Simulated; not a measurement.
Computed with an electronic-structure code on PBE0-D4/def2-TZVP structures; ΔE is electronic, products minus reactants. CCSD(T)/CBS is the MP2 limit (def2-TZVPP, def2-QZVPP) plus CCSD(T) − MP2 in def2-TZVPP, frozen cores. This one scheme is used for every species. DFT in def2-TZVPP. HSE06 is defined as in plane-wave codes. For Ge outer-core shells are correlated without core-valence functions, which leaves a few kJ/mol of doubt a bond. Scalar relativity is left out up to krypton. Each species was taken in one conformer, which may not be the lowest.

`C=C[CH2][GeH2][F]` + `C[SiH3]` → `C[SiH2][GeH2][F]` + propene  (formal exchange of groups at a Ge–C bond)

`C=C[CH2][GeH2][F]`:

Z-matrix (Å, degrees):
```
C
C 1 1.487
Ge 1 1.956 2 111.3
H 1 1.094 2 111.5 3 -118.5
H 1 1.094 2 111.6 3 120.6
C 2 1.327 1 125.1 3 -109.6
H 2 1.088 1 115.9 3 68.6
F 3 1.748 1 105.7 2 -59.6
H 3 1.539 1 113.4 2 -174.8
H 3 1.536 1 112.9 2 55.6
H 6 1.086 2 121.6 1 -1.7
H 6 1.083 2 121.3 1 178.5
```

`C[SiH3]`:

Cartesian coordinates in Å:
```
C -0.901 -0.049 0.401
Si 0.806 0.044 -0.359
H -1.453 0.877 0.227
H -0.836 -0.208 1.480
H -1.474 -0.872 -0.031
H 0.716 0.264 -1.828
H 1.556 -1.220 -0.123
H 1.586 1.165 0.232
```

`C[SiH2][GeH2][F]`:

Z-matrix (Å, degrees):
```
C
Si 1 1.871
H 1 1.092 2 110.2
H 1 1.092 2 110.9 3 -119.8
H 1 1.092 2 110.7 3 120.0
Ge 2 2.386 1 109.9 3 57.6
H 2 1.488 1 111.3 3 -62.1
H 2 1.490 1 111.6 3 177.0
F 6 1.756 2 105.5 1 -51.1
H 6 1.542 2 114.7 1 63.6
H 6 1.540 2 115.9 1 -167.1
```

`C=CC`:

Cartesian coordinates in Å:
```
C 1.282 0.524 0.016
C 0.343 -0.398 -0.142
C -1.116 -0.178 0.062
H 1.035 1.538 0.316
H 2.330 0.301 -0.149
H 0.640 -1.400 -0.444
H -1.677 -0.389 -0.854
H -1.510 -0.848 0.832
H -1.327 0.851 0.363
```

(1) Is it downhill or uphill in electronic energy at CCSD(T)/CBS, and by how much? (An estimate is asked.)

(2) What do these levels give: LDA (SPW92), PBE-QIDH, HSE06, HF/def2-TZVPP, SCS-MP2/def2-TZVPP, MP2/CBS(def2)? (Best estimate.)

Largest T1 diagnostic among the species: 0.012.

Results:

(1) Computed: Downhill: ΔE = -16.5 kJ/mol.

(2) Computed: LDA (SPW92) -25.9, PBE-QIDH -18.9, HSE06 -27.3, HF/def2-TZVPP -15.8, SCS-MP2/def2-TZVPP -10.0, MP2/CBS(def2) -11.2 kJ/mol.

From BLYP to BHLYP (50 % exact exchange), in def2-TZVPP and without D4, ΔE moves by +6.2 kJ/mol. Leaving LDA and LC-ωPBE aside and taking each functional with its dispersion term where it has one, the values, not all of them listed here, spread over 10.6 kJ/mol, from PBE-D4 to ωB97M-V. LDA lies +4.4 kJ/mol from PBE without D4.

Wall times of runs on species here (8 to 12 atoms): PBE-D4/def2-TZVPP single point (4 runs), 0.75 to 2.9 s each on 2 to 4 threads; LC-wPBE/def2-TZVPP single point (3 runs), 0.75 to 3.2 s each on 4 threads; B97M-V/def2-TZVPP single point (4 runs), 2.5 to 13 s each on 2 to 4 threads; MP2/def2-QZVPP single point (3 runs), 7.5 to 34 s each on 2 to 4 threads; PBE0-D4/def2-TZVP relaxation (4 runs), 2.9 to 41 s each on 2 to 4 threads; PBE0-D4/def2-TZVP vibrational analysis (4 runs), 18 s to 3.7 min each on 2 to 4 threads. They ran on Arm Neoverse V1 or Arm Neoverse V2 (where recorded). Some hosts were shared, and the program was a development build.
